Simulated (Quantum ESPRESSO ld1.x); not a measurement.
Task: These are the eigenvalues of the occupied orbitals of an atom or ion with whole-number occupations (hartree). Method: scalar-relativistic Kohn-Sham, PBEsol, spin-unpolarised, spherical densities, point nucleus; computed with ld1.x of Quantum ESPRESSO 7.5.

orbital  eigenvalue
1s       -3725.8932
2s        -681.6132
2p        -575.9713
3s        -168.1271
3p        -138.3701
3d        -110.3793
4s         -40.6625
4p         -30.9270
4d         -20.4025
4f          -8.9750
5s          -8.1506
5p          -5.2737
5d          -2.1173
6s          -1.0486
6p          -0.4500
7s          -0.0797

Which element is it, and in what charge state? The configuration may be excited.

Result: Z = 87, francium, charge 0: Fr in [Rn] 7s1. The list shows which subshells hold electrons but not how many an open one holds; the 1s level, -3725.9 hartree, gives Z - s = 86.3 by -(Z - s)^2/2, which with screening and relativity narrows Z to a few neighbours, and the depths of the outer levels then fix element, charge and occupations together.

The calculation behind this took 0.74 s (wall time) on one thread of Intel Xeon at 2.6 GHz. The host was shared with other jobs, which can slow a run.
